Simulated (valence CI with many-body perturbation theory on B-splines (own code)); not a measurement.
**Which ion has this spectrum?**

A relativistic CI+MBPT calculation for an atom or ion with 65 electrons gives these levels (eV):

| J | Parity | E | g |
| --- | --- | --- | --- |
| 3/2 | odd | 0.00 | 1.36 |
| 3/2 | odd | 59.39 | 1.46 |
| 5/2 | odd | 62.60 | 1.20 |
| 1/2 | odd | 66.70 | 0.66 |
| 3/2 | even | 100.39 | 0.79 |
| 5/2 | even | 114.23 | 1.26 |
| 5/2 | even | 124.99 | 1.43 |
| 3/2 | odd | 126.73 | 1.31 |
| 1/2 | even | 132.53 | 2.10 |
| 3/2 | even | 133.51 | 1.18 |

The energies are calculated, and their last digits are not significant.

Task: Which is it?
A. Th25+
B. Pa26+
C. Ra23+
D. Ac24+

Result: B. Pa26+, ground level (5s^2 5p1/2^2 5p3/2) J=3/2.

The run behind this took 2.9 min of wall time on one thread of Intel Xeon Platinum 8259CL (Skylake/Cascade Lake). The host was shared, so the time is rough.
